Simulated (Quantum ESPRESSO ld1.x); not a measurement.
Task: These are the eigenvalues of the occupied orbitals of an atom or ion with whole-number occupations (Ry). All-electron calculation, Dirac Kohn-Sham, LDA (Slater exchange, Perdew-Zunger correlation), spin-unpolarised, spherical densities, point nucleus. Program: ld1.x of Quantum ESPRESSO 7.5.

| orbital | eigenvalue |
|---|---|
| 1s1/2 | -9114.39 |
| 2s1/2 | -2007.38 |
| 2p1/2 | -1952.25 |
| 2p3/2 | -1652.62 |
| 3s1/2 | -751.406 |
| 3p1/2 | -728.595 |
| 3p3/2 | -653.022 |
| 3d3/2 | -620.562 |
| 3d5/2 | -604.701 |

Which element is it, and in what charge state? The configuration may be excited. Open shells, if any, are shared by 2j + 1.

Result: Z = 93, neptunium, charge +69: Np69+ in [Ar] 3d6. The list shows which subshells hold electrons but not how many an open one holds; the 1s level, -4557.2 hartree, gives Z - s = 95.5 by -(Z - s)^2/2, which with screening and relativity narrows Z to a few neighbours, and the depths of the outer levels then fix element, charge and occupations together.

Timing: the calculation behind this took 0.85 s on one thread (processor not recorded).
